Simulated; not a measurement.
Q: Sg III, 104 electrons, occupied as [Rn] 5f14 6d3 7s1. Method: Dirac Kohn-Sham, LDA (Slater exchange, Perdew-Wang correlation), spin-unpolarised, spherical densities, finite nucleus; open shells fill j = l - 1/2 first; Fermi nuclear charge, rms radius 5.97 fm (estimated from 0.836 A^(1/3) + 0.57 fm); computed with a radial shooting solver on a logarithmic mesh with Libxc functionals.

Spin-orbit splittings of the eigenvalues, e(l+1/2) - e(l-1/2), with zeta = 2 splitting/(2l+1) and mean radii in bohr:

shell  occ.  splitting (eV)  zeta (eV)  <r> j=l-1/2  <r> j=l+1/2
2p        6            7962       5308      0.03524      0.04758
3p        6            1900       1267       0.1093       0.1313
3d       10           346.8      138.7       0.1122       0.1184
4p        6           529.4      352.9       0.2489       0.2900
4d       10           90.26      36.10       0.2822       0.2935
4f       14           25.91      7.403       0.2738       0.2792
5p        6           145.2      96.79       0.5175       0.6018
5d       10           21.08      8.434       0.6468       0.6741
5f       14           3.712      1.061       0.8527       0.8768
6p        6           25.29      16.86        1.181        1.437
6d        3               ?          ?        2.005        2.129

Estimate the 6d splitting.

A: 1.718 eV (zeta = 0.6870 eV).

The run behind this took 0.16 s of wall time on one thread (processor not recorded).
